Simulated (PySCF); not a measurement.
# Substituent chemical shifts

Parent skeleton `[PH2:1][GeH3:2]`; one hydrogen on atom 2 is replaced by X. Hydrogens on one atom are averaged.

[PySCF 2.14: σ from GIAO-PBE0/pcSseg-1; geometry from PBE0-D3(BJ)/def2-SVP; gas phase; single conformer; relativity neglected; equivalent nuclei averaged]

Shifts are taken against calculated references (same method and geometry level): $^{31}$P (σ = 310.13 ppm) against H3PO4; $^{73}$Ge (σ = 1330.28 ppm) vs GeMe4; $^{1}$H (σ = 31.27 ppm) vs TMS.

Parent (X = H): P1 -294.7, Ge2 -250.8, H(P1) 1.72, H(Ge2) 4.07 ppm. Effects are Δδ = δ(X) − δ(H), positive for deshielding.

Known members:
| X | P1 | Ge2 | H(P1) | H(Ge2) |
| --- | --- | --- | --- | --- |
| cBu | +2.0 | +119.4 | -0.28 | +0.02 |

Four more derivatives gave (Δδ, ppm):
| compound | P1 | Ge2 | H(P1) | H(Ge2) |
| --- | --- | --- | --- | --- |
| 1 | +25.8 | +42.8 | +0.26 | +0.43 |
| 2 | +23.8 | +199.4 | +0.14 | +1.00 |
| 3 | +23.1 | +306.5 | +0.12 | +1.91 |
| 4 | +9.8 | +259.4 | -0.06 | +1.33 |

Task: Their substituents are F, N=CH2, OCH3, ethynyl. Which is which?

Result: 1: X = ethynyl (C#[C][GeH2][PH2]); 2: X = N=CH2 (C=[N][GeH2][PH2]); 3: X = F ([F][GeH2][PH2]); 4: X = OCH3 (C[O][GeH2][PH2]).

Experimental scales use liquid or dissolved standards, which lie at an offset from isolated H3PO4.

Cost: 6 timed runs behind this (PBE0/pcSseg-1 NMR shielding; inputs of 7 to 17 atoms) took 5.8 to 28 s of wall time each (median 10 s), on one thread of Arm Neoverse V2 (where recorded). Some hosts were shared with other jobs.
